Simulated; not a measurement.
All-electron atom: Fm75+ in [Ar] 3d7. All-electron calculation, Dirac Kohn-Sham, PBE, spin-unpolarised, spherical densities, point nucleus; open shells are shared between the two j in proportion to 2j + 1. Program: a radial shooting solver on a logarithmic mesh with Libxc functionals.

Unscreened Slater integrals over Kohn-Sham orbitals (hartree). Large and small components are both included.

F0(3d5/2,3d5/2): 7.5105
F2(3d5/2,3d5/2): 3.8868
F4(3d5/2,3d5/2): 2.5155
F0(3d5/2,3d3/2): 7.6732
F2(3d5/2,3d3/2): 3.9321
G2(3d5/2,3d3/2): 3.7831
G4(3d5/2,3d3/2): 2.4460
F0(3d5/2,3p3/2): 6.9667
F2(3d5/2,3p3/2): 3.3120
G1(3d5/2,3p3/2): 3.4308
G3(3d5/2,3p3/2): 2.3186
F0(3d5/2,3p1/2): 7.5349
G3(3d5/2,3p1/2): 2.7196
F0(3d3/2,3d3/2): 7.8522
F2(3d3/2,3d3/2): 3.9964
F0(3d3/2,3p3/2): 7.0961
F2(3d3/2,3p3/2): 3.2887
G1(3d3/2,3p3/2): 3.3016
G3(3d3/2,3p3/2): 2.2292
F0(3d3/2,3p1/2): 7.7045
G1(3d3/2,3p1/2): 4.2806
F0(3p3/2,3p3/2): 6.6630
F2(3p3/2,3p3/2): 3.2808
F0(3p3/2,3p1/2): 7.1190
G2(3p3/2,3p1/2): 3.1760
F0(3p1/2,3p1/2): 7.7388

Time and hardware: the run behind this needed 0.08 s (wall time) on one thread (processor not recorded).
